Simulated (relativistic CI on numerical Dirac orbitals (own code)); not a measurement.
# Electric-dipole transitions in Lr⁹¹⁺

Calculated at this level of theory: Dirac-Coulomb-Breit CI, KLI orbitals optimised for each configuration, QED by a radiative potential, unscaled Slater integrals (own radial code, finite nucleus).

Configurations in the expansion (outside the closed core [Ne]): 3s2, 3s 3p, 3p2, 3s 3d, 3d2, 3p 3d, 3p 4s, 3s 4s, 3d 4s, 3s 4p, 3s 4d, 3s 4f, 3s 5s, 3s 5p, 4s2, 3s 5d, 3s 5f, 3s 5g, 3s 6s, 3s 6p, 3s 6d. Levels of other configurations are missing.

```csv
λ vac (nm),Lower,Upper,A (s⁻¹),log gf,S velocity/length
0.14564,3s 3d 3D_3 [13],3s 5f 3F°_4 [70],3.57e+14,0.01,0.98
0.15111,3s 3p 3P°_1 [3],3s 4d 3D_2 [45],3.14e+14,-0.27,0.98
0.19154,3s 3p 3P°_2 [5],3s 4d 3D_3 [46],5.06e+14,0.29,0.98
0.19316,3s 3p 1P°_1 [6],3s 4d 1D_2 [47],4.52e+14,0.10,0.99
0.19854,3p2 1D_2 [7],3s 4f 3F°_3 [49],3.83e+14,0.20,0.99
0.19960,3s 3d 3D_1 [9],3s 4f 3F°_2 [48],9.09e+14,0.43,0.99
0.20061,3s 3d 3D_2 [10],3s 4f 3F°_3 [49],6.40e+14,0.43,0.99
0.21000,3s 3d 3D_3 [13],3s 4f 3F°_4 [50],1.04e+15,0.79,0.99
0.21061,3s 3d 1D_2 [14],3s 4f 1F°_3 [51],9.85e+14,0.66,0.99
0.23445,3s 3p 3P°_2 [5],3s 4s 3S_1 [36],2.58e+14,-0.19,0.99
0.43214,3s 4d 3D_2 [45],3s 5f 3F°_3 [69],1.74e+14,0.53,1.00
0.45202,3s 4d 1D_2 [47],3s 5f 1F°_3 [71],1.77e+14,0.58,1.00
0.45209,3s 4d 3D_3 [46],3s 5f 3F°_4 [70],1.85e+14,0.71,1.00
0.46103,3s 4f 3F°_2 [48],3s 5g 3G_3 [72],2.89e+14,0.81,1.00
0.46171,3s 4f 3F°_3 [49],3s 5g 3G_4 [73],3.01e+14,0.94,1.00
0.46967,3s 4f 3F°_4 [50],3s 5g 3G_5 [74],3.07e+14,1.05,1.00
0.47103,3s 4f 1F°_3 [51],3s 5g 1G_4 [75],2.97e+14,0.95,1.00
0.55023,3s 3p 3P°_1 [3],3s 3d 3D_2 [10],9.01e+13,0.31,1.01
0.55066,3p 3d 3F°_2 [11],3d2 3F_2 [23],4.09e+13,-0.03,1.01
0.55252,3s 3p 3P°_0 [2],3s 3d 3D_1 [9],3.54e+13,-0.31,1.02
0.55382,3s 3p 3P°_2 [5],3p2 3P_2 [17],5.41e+13,0.09,1.00
0.55512,3p2 1D_2 [7],3p 3d 3D°_2 [19],4.54e+13,0.02,1.01
0.55579,3s 3d 3D_3 [13],3p 3d 3D°_3 [27],3.00e+13,-0.01,0.99
0.55597,3p2 3P_0 [4],3p 3d 3D°_1 [12],5.36e+13,-0.13,1.03
0.55660,3p 3d 3F°_3 [16],3d2 1G_4 [31],3.75e+13,0.20,1.07
0.55799,3s2 1S_0 [1],3s 3p 1P°_1 [6],7.26e+13,0.01,1.01
0.56567,3p 3d 3D°_1 [12],3d2 3F_2 [23],3.84e+13,-0.04,1.04
0.56680,3s 3d 3D_3 [13],3p 3d 3F°_4 [25],5.11e+13,0.35,1.00
0.56795,3s 3d 3D_2 [10],3p 3d 3F°_3 [20],8.81e+13,0.47,1.02
0.56829,3s 3p 1P°_1 [6],3p2 3P_2 [17],5.27e+13,0.11,1.00
```

Terms are leading LS components. Brackets give the number of a level in order of energy, since labels repeat. The list gives strong lines, with weight on those to low levels. Levels whose partners in the same complex of configurations lie outside the list can be far off, and so can their lines. Rates are taken at the computed energies, electric ones in the length gauge. A velocity-to-length ratio far from 1 marks an uncertain rate.

At this charge energies of transitions that change n are usually good to better than 1 %, and those within a shell (Δn = 0) to a few per cent.

(1) From the table, what is the radiative lifetime of 3s 5f 3F°_4?

Answers

(1) The listed rates from this level add up to about 5.43e+14 s⁻¹, 100 % of its decay; with all channels τ = 1.84e-15 s.

LS names give the leading component of a level, which can be under half, so a name can repeat, a term be missing and a line seem to break the LS rules.

Time and hardware: the calculation behind this took 2.1 s on one thread (processor not recorded).
